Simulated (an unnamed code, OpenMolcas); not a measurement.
**Abstraction of H: SiH3(GeH3) + Si(CH2)F3 → GeH3(SiH2) + Si(CH3)F3**

Species: SiH3(GeH3), singlet; Si(CH2)F3, doublet; GeH3(SiH2), doublet; Si(CH3)F3 (methyltrifluorosilane), singlet. A radical takes H: the energy is the difference in strength between the Si–H bond broken and the C–H bond made.

Shapes, held fixed at every level: PBE0-D4/def2-TZVP. Programs: unnamed code, OpenMolcas 26.06. Electronic energies: no zero-point or thermal term.

(1) Estimate ΔE of this reaction.

Answers

(1) The highest level, CCSD(T)/def2-TZVPP, gives ΔE = -66.8 kJ/mol; the levels span -94.8 to -35.7. The column of differences is taken from that level and isn't an error. No measured value is set beside it here. Open shells run unrestricted. Relativity is left out for Ge. Outer-core shells of Ge are correlated, in sets that cover them unevenly.

```json
{"level": "HF/def2-TZVPP", "kind": "Hartree–Fock", "ΔE (kJ/mol)": "-35.7", "less CCSD(T)/def2-TZVPP": "+31.1"}
{"level": "SPW92/def2-TZVPP", "kind": "LDA", "ΔE (kJ/mol)": "-94.8", "less CCSD(T)/def2-TZVPP": "-28.0"}
{"level": "PBE-D4/def2-TZVPP", "kind": "GGA", "ΔE (kJ/mol)": "-79.7", "less CCSD(T)/def2-TZVPP": "-12.9"}
{"level": "B3LYP/6-31G* (Cartesian functions)", "kind": "global hybrid", "ΔE (kJ/mol)": "-69.8", "less CCSD(T)/def2-TZVPP": "-3.0"}
{"level": "CCSD(T)/def2-SVP", "kind": "coupled cluster or CI", "ΔE (kJ/mol)": "-70.2", "less CCSD(T)/def2-TZVPP": "-3.4"}
{"level": "CCSD/def2-SVP", "kind": "coupled cluster or CI", "ΔE (kJ/mol)": "-67.6", "less CCSD(T)/def2-TZVPP": "-0.8"}
{"level": "CCSD(T)/def2-TZVPP", "kind": "coupled cluster or CI", "ΔE (kJ/mol)": "-66.8", "less CCSD(T)/def2-TZVPP": "0.0"}
```

Cost: PBE-D4/def2-TZVPP single point in the unnamed code (4 runs), 0.8 to 2.6 s each on 2 to 4 threads; PBE0-D4/def2-TZVP vibrational analysis in the unnamed code (3 runs), 26 to 71 s each on 2 threads. Some hosts were shared with other jobs. The unnamed code was a development build.
